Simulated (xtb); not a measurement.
CH₃Cl₃Si, charge -1, doublet, at a GFN2-xTB geometry (a state made from the parent by changing its charge; the spin is typed, not shown lowest). Base run: GFN1-xTB (xtb).

Here is a job for xtb.
```
$ xtb mol.xyz --gfn 1 --chrg -1 --uhf 1 --json

# file mol.xyz
8

C     -1.88086609    -0.24439940     0.19810488
Si    -0.03103582     0.22941078     0.24173562
Cl     0.94280005    -0.93243123    -1.17927851
Cl    -0.31054700     2.07327251    -1.15476151
Cl     0.45531735    -1.18432133     2.03091734
H     -2.02275001    -1.28867211     0.46708769
H     -2.44430575     0.35993545     0.90406427
H     -2.30194304    -0.07745725    -0.79099435
```

The base run was repeated with changes; each row names its change, and settings that it needs were set with it.

| change | ΔE vs base (eV) | SCF cycles | outcome |
|---|---|---|---|
| base | 0.00 | 9 | converged |
| charge = 0; multiplicity = 3 | 9.93 | 14 | converged |
| charge = -2; multiplicity = 1 | -1.54 | 11 | converged |
| charge = 1; multiplicity = 2 | 21.11 | 14 | converged |
| charge = -1; multiplicity = 4 | 7.63 | 13 | converged |
| charge = -1; multiplicity = 6 | - | - | not converged |
| charge = 0; multiplicity = 1 | 6.58 | 10 | converged |

All states are at the same geometry, so the differences are vertical. In GFN-xTB differences between charges lack an empirical shift and aren't ionisation energies, and spin states lack spin polarisation.
